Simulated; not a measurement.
Values are calculated unless marked as measured or tabulated.
Rn52+, 34 electrons, occupied as [Ar] 3d10 4s2 4p4. Code: a radial shooting solver on a logarithmic mesh with Libxc functionals. Model: Dirac Kohn-Sham, PBE, spin-unpolarised, spherical densities, finite nucleus; open shells fill j = l - 1/2 first; Fermi nuclear charge, rms radius 5.6915 fm.

Spin-orbit splittings of the eigenvalues, e(l+1/2) - e(l-1/2), with zeta = 2 splitting/(2l+1) and mean radii in bohr:

shell  occ.  splitting (eV)  zeta (eV)  <r> j=l-1/2  <r> j=l+1/2
2p        6            2757       1838      0.05096      0.06034
3p        6           646.9      431.3       0.1507       0.1667
3d       10           137.3      54.93       0.1439       0.1487
4p        4           217.5      145.0       0.3148       0.3377

The run behind this took 0.08 s on one thread (processor not recorded).
